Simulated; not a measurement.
Isoelectronic series with 6 electrons, all held in the configuration [He] 2s2 2p2, which need not be the ground one along the series. Calculated with a radial shooting solver on a logarithmic mesh with Libxc functionals: scalar-relativistic Kohn-Sham, LDA (Slater exchange, Perdew-Wang correlation), spin-polarised, spherical densities, point nucleus; open shells are filled with parallel spins first (spin-orbit coupling, left out, can overturn this in heavy ions). Total energies (hartree) and orbital eigenvalues (hartree):

ion    E (hartree)      2p up    2s down      2s up
Er62+   -7160.7031  -527.4377  -560.7831  -563.0953
Lu65+   -7868.9551  -579.8927  -619.6525  -622.0916
W68+    -8619.1713  -635.0910  -682.3672  -684.9364
Ir71+   -9413.3065  -693.0806  -749.1453  -751.8479
Hg74+  -10253.5684  -753.9119  -820.2343  -823.0740
Bi77+  -11142.4615  -817.6384  -895.9170  -898.8977
Rn80+  -12082.8440  -884.3163  -976.5178  -979.6437
Ac83+  -13077.9982  -954.0049  -1062.411  -1065.687

Cost: 8 timed runs behind this took 0.07 to 0.08 s of wall time each (median 0.07 s), on one thread (processor not recorded).
